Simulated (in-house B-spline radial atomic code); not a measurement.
Ionisation energies along the 74-electron series, configuration 1s2 2s2 2p6 3s2 3p6 3d10 4s2 4p6 4d10 4f14 5s2 5p6 5d3/2(4) 5d5/2(2), as differences of self-consistent energies. Dirac energy differences include first-order Breit, QED and recoil terms. NIST's values go from ground level to ground level; the uncertainty of those that are theory runs from under 0.1 % in few-electron ions to several per cent in heavy many-electron ones. Computed with an all-electron radial atomic-structure program (B-spline basis): Dirac-Hartree-Fock, jj configuration that fills j = l - 1/2 first, finite nuclei.

A number in brackets counts the electrons of a j subshell.

| ion | configuration after | ionisation energy (eV) | IE/(q+1)² (eV) | -ε less Coulomb ΔSCF (eV) | Breit and QED recoil part (eV) | tabulated value (eV) | tabulated kind | computed minus tabulated (eV) |
| --- | --- | --- | --- | --- | --- | --- | --- | --- |
| Pb8+ | [Xe] 4f14 5d3/2(4) 5d5/2(1) | 138.1 | 1.7053 | 0.81578 | 0.011321 | 138 | tabulated theory | 0.1 |
| Bi9+ | [Xe] 4f14 5d3/2(4) 5d5/2(1) | 161.7 | 1.6169 | 0.80749 | 0.0052358 | 161.1 | tabulated theory | 0.6 |
| Po10+ | [Xe] 4f14 5d3/2(4) 5d5/2(1) | 186.5 | 1.5417 | 0.80127 | -0.0019583 | 186 | tabulated theory | 0.5 |
| At11+ | [Xe] 4f14 5d3/2(4) 5d5/2(1) | 212.7 | 1.4768 | 0.79663 | -0.01025 | 212 | tabulated theory | 0.7 |
| Rn12+ | [Xe] 4f14 5d3/2(4) 5d5/2(1) | 240.0 | 1.4203 | 0.79324 | -0.019654 | 240 | tabulated theory | 0.0 |
| Fr13+ | [Xe] 4f14 5d3/2(4) 5d5/2(1) | 268.6 | 1.3705 | 0.79083 | -0.030185 | 269 | tabulated theory | -0.4 |
| Ra14+ | [Xe] 4f14 5d3/2(4) 5d5/2(1) | 298.4 | 1.3264 | 0.78919 | -0.041865 | 299 | tabulated theory | -0.6 |
| Ac15+ | [Xe] 4f14 5d3/2(4) 5d5/2(1) | 329.5 | 1.2869 | 0.78818 | -0.054711 | 330 | tabulated theory | -0.5 |
| Th16+ | [Xe] 4f14 5d3/2(4) 5d5/2(1) | 361.7 | 1.2514 | 0.78769 | -0.068766 | 362 | tabulated theory | -0.3 |
| Pa17+ | [Xe] 4f14 5d3/2(4) 5d5/2(1) | 395.1 | 1.2193 | 0.78762 | -0.084029 | 395 | tabulated theory | 0.1 |
| U18+ | [Xe] 4f14 5d3/2(4) 5d5/2(1) | 429.6 | 1.1901 | 0.7879 | -0.10056 | 431 | tabulated theory | -1.4 |
| Np19+ | [Xe] 4f14 5d3/2(4) 5d5/2(1) | 465.4 | 1.1634 | 0.78845 | -0.11835 | 466 | tabulated theory | -0.6 |
| Pu20+ | [Xe] 4f14 5d3/2(4) 5d5/2(1) | 502.3 | 1.139 | 0.78926 | -0.13746 | 503 | tabulated theory | -0.7 |
| Am21+ | [Xe] 4f14 5d3/2(4) 5d5/2(1) | 540.4 | 1.1164 | 0.79026 | -0.15791 | 541 | tabulated theory | -0.6 |
| Cm22+ | [Xe] 4f14 5d3/2(4) 5d5/2(1) | 579.6 | 1.0956 | 0.79142 | -0.17969 | 580 | tabulated theory | -0.4 |
| Bk23+ | [Xe] 4f14 5d3/2(4) 5d5/2(1) | 620.0 | 1.0763 | 0.79271 | -0.20289 | 621 | tabulated theory | -1.0 |
| Cf24+ | [Xe] 4f14 5d3/2(4) 5d5/2(1) | 661.5 | 1.0584 | 0.79412 | -0.22751 | 662 | tabulated theory | -0.5 |
| Es25+ | [Xe] 4f14 5d3/2(4) 5d5/2(1) | 704.2 | 1.0417 | 0.79563 | -0.25359 | 705 | tabulated theory | -0.8 |

Run times: 36 timed runs behind this needed 0.77 to 2.9 s of wall time each (median 1.2 s), on one thread (processor not recorded).
